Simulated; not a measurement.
Values are calculated unless marked as measured or tabulated.
Ionisation ladder of lutetium, from Lu22+ to Lu30+. Each ion is in the ground configuration listed by NIST, and IE = E(next ion) - E(this ion). Level of theory: scalar-relativistic Kohn-Sham, PBE, spin-polarised, spherical densities, point nucleus; open shells are filled with parallel spins first (spin-orbit coupling, left out, can overturn this in heavy ions) (a radial shooting solver on a logarithmic mesh with Libxc functionals).

species  configuration  E (hartree)  IE, Delta-SCF (eV)  -e(HOMO) (eV)     HOMO  <r> HOMO (bohr)  IE, NIST (eV)    kind  error (eV)
Lu22+    [Kr] 4d10 4f3  -14368.6930              622.86         601.00    4f up            0.494            630  theory        -7.1
Lu23+    [Kr] 4d10 4f2  -14345.8032              667.41         645.02    4f up            0.485            670  theory        -2.6
Lu24+    [Kr] 4d10 4f1  -14321.2764              712.98         690.10    4f up            0.477            713  theory        0.0
Lu25+        [Kr] 4d10  -14295.0748              946.87         924.75       4d            0.482            941  theory        +5.9
Lu26+         [Kr] 4d9  -14260.2779              992.41         970.06  4d down            0.478            985  theory        +7.4
Lu27+         [Kr] 4d8  -14223.8076              1038.4         1015.8  4d down            0.473           1032  theory        +6.4
Lu28+         [Kr] 4d7  -14185.6471              1084.8         1062.1  4d down            0.469           1081  theory        +3.8
Lu29+         [Kr] 4d6  -14145.7814              1131.5         1108.7  4d down            0.465           1130  theory        +1.5
Lu30+         [Kr] 4d5  -14104.1980              1191.4         1167.7    4d up            0.460           1178  theory       +13.4

Reference values: NIST Atomic Spectra Database (exp. = measured, semi-emp. = semi-empirical, theory = theoretical value adopted there). The ionisation energy per charge of the ion left behind rises most, in proportion, at Lu25+ ([Kr] 4d10), from 28.519 to 36.418 eV. Open shells are spherical and high-spin; term and fine-structure splittings are not resolved. Spin-orbit splitting is averaged out at the scalar-relativistic level.

Run times: 10 timed runs behind this took 0.12 to 2.1 s of wall time each (median 0.14 s), on one thread (processor not recorded).
